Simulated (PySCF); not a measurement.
Mg2O2 cluster started as a rhombus, neutral singlet in the gas phase. The multiplicity was assumed; other spin states weren't computed.

Z-matrix (Å, degrees):
```
Mg
O 1 1.8802
Mg 2 1.8802 1 80.94
O 1 1.8803 2 99.06 3 -0.01
```
Charge 0, spin multiplicity 1.

All levels are single points at this geometry (B3LYP-D3(BJ)/def2-SVP); Pople sets use spherical d functions. Orbital energies aren't observables, and empty levels follow the basis.

M06-2X/6-31G* in PySCF gives HOMO (eV) = -6.92.

Q: Estimate the HOMO (eV) from each of these levels: CAM-B3LYP-D3(BJ)/def2-SVP in PySCF; PBE-D3(BJ)/def2-SVP in PySCF; PBE0-D3(BJ)/def2-SVP in PySCF; B3LYP/6-31G* in PySCF; B3LYP/LANL2DZ in PySCF.

A: 
```json
[
 {"level": "CAM-B3LYP-D3(BJ)/def2-SVP in PySCF", "HOMO (eV)": "-7.10"},
 {"level": "PBE-D3(BJ)/def2-SVP in PySCF", "HOMO (eV)": "-4.38"},
 {"level": "PBE0-D3(BJ)/def2-SVP in PySCF", "HOMO (eV)": "-5.68"},
 {"level": "B3LYP/6-31G* in PySCF", "HOMO (eV)": "-5.28"},
 {"level": "B3LYP/LANL2DZ in PySCF", "HOMO (eV)": "-5.23"}
]
```
